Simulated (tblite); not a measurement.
C8H5F2N3.
Structure used (GFN2-xTB), in Å, numbered top down from 1:
```
atom  x, y, z in Å
F1    -0.0225    0.5339    2.3003
C2    -0.7222    0.3576    1.1664
C3    -2.0942    0.5269    1.1901
C4    -2.8144    0.3968    0.0156
C5    -2.1627    0.1113   -1.1738
C6    -0.7927   -0.0692   -1.1916
C7    -0.0593    0.0372   -0.0154
N8     1.3300   -0.1604   -0.0521
N9     2.0814    0.2697   -1.0843
C10    3.2923   -0.1162   -0.7858
N11    3.3888   -0.7954    0.3796
C12    2.1602   -0.8030    0.8059
F13    1.7161   -1.3999    1.8851
H14   -2.5738    0.7685    2.1253
H15   -3.8849    0.5291    0.0295
H16   -2.7235    0.0248   -2.0910
H17   -0.2654   -0.2882   -2.1063
H18    4.1382    0.0830   -1.4091
```

Calculated harmonic vibrations of the isolated species, GFN2-xTB (tblite), most abundant isotopes, no scaling. The method is semi-empirical: single wavenumbers can be off by several per cent or more. One conformer, not necessarily the lowest.

Harmonic wavenumbers (cm⁻¹): 44.2, 85.7, 107.4, 188.8, 243.0, 270.6, 288.6, 339.6, 429.4, 465.8, 491.4, 522.7, 547.2, 640.3, 655.0, 666.6, 673.5, 719.7, 790.5, 808.3, 851.4, 879.5, 915.3, 927.8, 960.2, 1023.2, 1073.3, 1079.4, 1138.4, 1172.9, 1189.7, 1221.4, 1238.3, 1283.4, 1308.1, 1321.8, 1383.3, 1439.6, 1473.0, 1498.8, 1580.5, 1588.0, 1592.1, 3098.4, 3106.4, 3115.9, 3117.9, 3204.8.

A = 1676, B = 648.9, C = 504.7 MHz; mass 181.045 u (most abundant isotopes); point group C1, symmetry number 1.

Q: What is the zero-point energy?

A: Half the sum of the wavenumbers: 26381 cm⁻¹ = 75.43 kcal/mol.

Q: Entropy at 400 K, 1 bar (ideal gas, RRHO, classical rotation)?

A: Translation 42.97, rotation 31.63, vibration 38.33: S = 112.9 cal/(mol K).

Q: And Cp and H(400 K) − H(0)?

A: Cp = 51.15 cal/(mol K), of which vibrations give 43.21 (their classical limit is 48 R = 95.4); H(400 K) − H(0) = 11.50 kcal/mol without the zero-point energy, 8.32 from vibrations.

Q: Which modes carry the vibrational entropy at 400 K?

A: 44.2 cm⁻¹: 5.64; 85.7 cm⁻¹: 4.33; 107.4 cm⁻¹: 3.89; 188.8 cm⁻¹: 2.79; 243.0 cm⁻¹: 2.32; 270.6 cm⁻¹: 2.12 cal/(mol K); the other 42 give 17.24 together.

Q: Blend soft modes into free rotors: weight 1/[1 + (100 cm⁻¹/ν̃)⁴] for the oscillator and the rest for a rotor with moment μB/(μ + B), μ = h/(8π²ν), B = 10⁻⁴⁴ kg m². What vibrational entropy results?

A: 35.68 cal/(mol K) in place of 38.33, which changes −T·S at 400 K by +1.06 kcal/mol.

Q: What must be added to the electronic energy to get the Gibbs energy at 400 K and 1 bar?

A: ZPE + [H(400 K) − H(0)] − T·S = 75.43 + 11.50 − 45.17 = 41.76 kcal/mol.

Q: How do the functions run with temperature in this model?

A: 
```json
{"T (K)": "50", "S (cal/(mol K))": "60.8", "Cp (cal/(mol K))": "12.3", "H − H(0) (kcal/mol)": "0.49", "G − H(0) (kcal/mol)": "-2.55", "ln q(vib)": "0.47"}
{"T (K)": "100", "S (cal/(mol K))": "70.8", "Cp (cal/(mol K))": "17.2", "H − H(0) (kcal/mol)": "1.23", "G − H(0) (kcal/mol)": "-5.86", "ln q(vib)": "1.49"}
{"T (K)": "298.15", "S (cal/(mol K))": "99.6", "Cp (cal/(mol K))": "40.0", "H − H(0) (kcal/mol)": "6.84", "G − H(0) (kcal/mol)": "-22.85", "ln q(vib)": "6.20"}
{"T (K)": "373.15", "S (cal/(mol K))": "109.5", "Cp (cal/(mol K))": "48.4", "H − H(0) (kcal/mol)": "10.16", "G − H(0) (kcal/mol)": "-30.69", "ln q(vib)": "8.12"}
{"T (K)": "500", "S (cal/(mol K))": "125.3", "Cp (cal/(mol K))": "60.2", "H − H(0) (kcal/mol)": "17.08", "G − H(0) (kcal/mol)": "-45.59", "ln q(vib)": "11.46"}
{"T (K)": "750", "S (cal/(mol K))": "152.9", "Cp (cal/(mol K))": "75.1", "H − H(0) (kcal/mol)": "34.18", "G − H(0) (kcal/mol)": "-80.48", "ln q(vib)": "17.94"}
{"T (K)": "1000", "S (cal/(mol K))": "175.8", "Cp (cal/(mol K))": "83.7", "H − H(0) (kcal/mol)": "54.12", "G − H(0) (kcal/mol)": "-121.64", "ln q(vib)": "24.01"}
```

q(vib) and H(0) count from the zero-point level.

Hindered rotation and anharmonicity are outside this model. Other conformers, if any are populated, would add a mixing term that is left out. The structure is chiral; the term R ln 2 for an equal mix with its mirror image is left out.

On one thread, Arm Neoverse V1 (aarch64), shared host with 32 logical CPUs at a one-minute load of 15, this took 0.8 s. The figure is for the frequency step alone.
